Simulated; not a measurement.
The niobium ion Nb4+, 37 electrons, occupied as [Kr] 4d1.

Calculated with a radial shooting solver on a logarithmic mesh with Libxc functionals: Dirac Kohn-Sham, PBE, spin-unpolarised, spherical densities, point nucleus; open shells fill j = l - 1/2 first.

Energy parts (eV):
part                       energy
total                 -103868.372
kinetic                107527.049
electron-nucleus      -249123.913
Hartree                 40926.255
exchange-correlation    -3197.763

Orbitals (lengths in bohr, moments of r in powers of bohr):
| orbital | occ. | eigenvalue (eV) | <1/r> |
|---|---|---|---|
| 1s1/2 | 2 | -18846.78 | 42.40 |
| 2s1/2 | 2 | -2676.475 | 9.626 |
| 2p1/2 | 2 | -2460.029 | 9.600 |
| 2p3/2 | 4 | -2364.257 | 9.164 |
| 3s1/2 | 2 | -485.5830 | 3.276 |
| 3p1/2 | 2 | -404.1159 | 3.173 |
| 3p3/2 | 4 | -388.5873 | 3.068 |
| 3d3/2 | 4 | -244.8313 | 2.873 |
| 3d5/2 | 6 | -241.9378 | 2.846 |
| 4s1/2 | 2 | -103.3801 | 1.199 |
| 4p1/2 | 2 | -80.2615 | 1.090 |
| 4p3/2 | 4 | -77.9860 | 1.062 |
| 4d3/2 | 1 | -43.5493 | 0.8157 |
| 4d5/2 | 0 | -43.2805 | 0.8102 |
| 5s1/2 | 0 | -35.0699 | 0.5049 |
| 5p1/2 | 0 | -28.7824 | 0.4512 |
| 5p3/2 | 0 | -28.3193 | 0.4438 |

The highest occupied level is 4d3/2 at -43.549 eV. The density falls to 0.001 e/bohr^3 at r = 3.00 bohr.

Timing: the calculation behind this took 0.14 s of wall time on one thread (processor not recorded).
